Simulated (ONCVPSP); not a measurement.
Which change was made? (Fr, ONCV)

francium (Fr), optimised norm-conserving Vanderbilt (ONCV), made with ONCVPSP 4.0.1 (PBE, scalar-relativistic). Core [Xe] 4f14 5d10, reference 6s2 6p6 7s1. Waves: 6s+7s: rc 3.05 bohr, ncon 4, nbas 7, qcut 4.6 1/bohr, 3 projectors, debl 0.8 Ha; 6p: rc 3.60 bohr, ncon 4, nbas 7, qcut 3.8 1/bohr, 1 projector; d scattering state at 0.07 Ha: rc 2.95 bohr, ncon 4, nbas 7, qcut 3.3 1/bohr, 2 projectors, debl 2.6 Ha; f scattering state at 0.19 Ha: rc 3.75 bohr, ncon 3, nbas 6, qcut 3.3 1/bohr, 2 projectors, debl 3.3 Ha. Local part: polynomial inside 2.10 bohr (lpopt 5, dvloc0 6 Ha). Core correction: none.

Cutoffs, loose and tight: the cutoffs (Ha) at which the residual kinetic energy of the hardest occupied pseudo-wave falls to 1 and 0.1 mHa per electron. They do not see the model core or the augmentation charge, which bear on the density cutoff. Test errors are all-electron minus pseudo excitation energies from the reference, over the configurations 6s2 6p6 7s0; 6s2 6p6 7s0.5; 6s2 6p6 7s0 7p1; 6s2 6p5 7s1; variants that change the core or the reference have their own tests.

The base gives: outcome: generated; cutoff, loose: 5.9 Ha; cutoff, tight: 7.3 Ha; bound ghosts: none; GHOST(+) flags above zero: none; largest test error (meV): -30.

(1) After one change the result is: outcome: generated; cutoff, loose: 8.3 Ha; cutoff, tight: 9.9 Ha; bound ghosts: none; GHOST(+) flags above zero: s, f; largest test error (meV): -14. Which change was it?
A. all radii scaled by about 0.77 (s 2.36, p 2.78, d 2.28, f 2.90 bohr); local potential polynomial inside 1.62 bohr (lpopt 5, dvloc0 6 Ha)
B. all radii scaled by about 1.26 (s 3.84, p 4.52, d 3.72, f 4.72 bohr); local potential polynomial inside 2.64 bohr (lpopt 5, dvloc0 6 Ha)
C. all radii scaled by about 1.10 (s 3.34, p 3.94, d 3.24, f 4.10 bohr); local potential polynomial inside 2.30 bohr (lpopt 5, dvloc0 6 Ha)
D. all radii scaled by about 0.90 (s 2.74, p 3.22, d 2.64, f 3.36 bohr); local potential polynomial inside 1.88 bohr (lpopt 5, dvloc0 6 Ha)

## Answers

(1) A. The others give: all radii scaled by about 1.26 (s 3.84, p 4.52, d 3.72, f 4.72 bohr); local potential polynomial inside 2.64 bohr (lpopt 5, dvloc0 6 Ha) → outcome: generated, projector energies reset by the program; cutoff, loose: 3.4 Ha; cutoff, tight: 5.5 Ha; bound ghosts: none; GHOST(+) flags above zero: d; largest test error (meV): -49 | all radii scaled by about 0.90 (s 2.74, p 3.22, d 2.64, f 3.36 bohr); local potential polynomial inside 1.88 bohr (lpopt 5, dvloc0 6 Ha) → outcome: generated; cutoff, loose: 6.9 Ha; cutoff, tight: 8.4 Ha; bound ghosts: p; GHOST(+) flags above zero: s; largest test error (meV): -27 | all radii scaled by about 1.10 (s 3.34, p 3.94, d 3.24, f 4.10 bohr); local potential polynomial inside 2.30 bohr (lpopt 5, dvloc0 6 Ha) → outcome: generated, projector energies reset by the program; cutoff, loose: 5.0 Ha; cutoff, tight: 6.6 Ha; bound ghosts: none; GHOST(+) flags above zero: none; largest test error (meV): -39.

Run times: 5 timed runs behind this needed 4.2 to 5.8 s of wall time each (median 4.7 s), on one thread (processor not recorded).
